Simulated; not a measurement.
F₂Sc, charge +2, doublet, geometry from GFN2-xTB of the parent state (such geometries of metal compounds can be far from the true shape) (the multiplicity is a formal guess).

Input for the program:
Input:
```yaml
crystal:
  periodic: [false, false, false]
  atoms:
    - {symbol: Sc, position_ang: [0.28637598, 0.13181402, 0.09608983]}
    - {symbol: F, position_ang: [-0.53787985, 1.05786481, -1.16690985]}
    - {symbol: F, position_ang: [-0.13033078, -1.36543086, 0.94270025]}
basis:
  gaussian:
    orbitals: def2-SVP
hamiltonian:
  xc: blyp
total_charge: 2
magnetization: {spin_polarized: true, initial_magnetization: 1}
```

Question: What is the computed number of basis functions (BLYP/def2-SVP)?

Answer: 59

Question: What is the computed total energy (BLYP/def2-SVP)?

Answer: -959.2974 Eh

Question: What is the computed <S^2> (BLYP/def2-SVP)?

Answer: 0.758
